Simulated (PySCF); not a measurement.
## NMR parameters of In(TeMe2)Et3

In(TeMe2)Et3, C8H21InTe, point group C1.

Bonds: In1-Te2, In1-C11, In1-C18, In1-C25, Te2-C3, Te2-C4, C11-C12, C18-C19, C25-C26. C3 carries H5, H6, H7; C4 carries H8, H9, H10; C11 carries H13, H14; C12 carries H15, H16, H17; C18 carries H20, H21; C19 carries H22, H23, H24; C25 carries H27, H28; C26 carries H29, H30, H31.

GIAO calculations in PySCF 2.14 on the PBE0-D3(BJ)/def2-SVP structure: isolated species, scalar relativity only through the core potential, equivalent atoms averaged; basis pcSseg-1 (def2-TZVP on In, def2-TZVP on Te).

Task: Give the isotropic shieldings (ppm) with PBE0, wB97X-D.

Result: 
| atoms | environment | PBE0 | wB97X-D |
| --- | --- | --- | --- |
| C12/C19/C26 | carbon bonded to C, 3 H | 168.7 | 169.1 |
| C3/C4 | carbon bonded to Te, 3 H | 179.6 | 181.4 |
| C11/C18/C25 | carbon bonded to C, In, 2 H | 181.8 | 183.8 |
| H5/H6/H7/H8/H9/H10 | hydrogen on a carbon bonded to Te | 29.72 | 29.93 |
| H15/H16/H17/H22/H23/H24/H29/H30/H31 | hydrogen on a carbon bonded to C | 30.11 | 30.27 |
| H13/H14/H20/H21/H27/H28 | hydrogen on a carbon bonded to C, In | 30.80 | 31.01 |
| HOMO–LUMO gap (eV) | – | 5.05 | 8.57 |

Task: And the chemical shifts, against references computed in the same way?

Result: 
```
                              atoms  nucleus, reference  PBE0  wB97X-D
                        C12/C19/C26            13C, TMS  15.7     15.4
                              C3/C4            13C, TMS   4.8      3.1
                        C11/C18/C25            13C, TMS   2.6      0.7
                 H5/H6/H7/H8/H9/H10             1H, TMS  1.55     1.45
H15/H16/H17/H22/H23/H24/H29/H30/H31             1H, TMS  1.16     1.11
            H13/H14/H20/H21/H27/H28             1H, TMS  0.47     0.37
```

Task: Which part of the shielding of C12/C19/C26 depends on the functional?

Result: Diamagnetic: PBE0 247, wB97X-D 246 ppm; paramagnetic: PBE0 -78, wB97X-D -77 ppm.

In, Te is described by an effective core potential, so it has no shielding of its own here; spin–orbit effects on the atoms bonded to it, which can be large, are absent, and the values of these neighbours are rough.

Of two timed runs behind this (inputs of 31 atoms), the shorter needed 61 s of wall time and the longer 64 s, on 2 threads of AMD EPYC 9R45. The hosts were shared with other jobs.
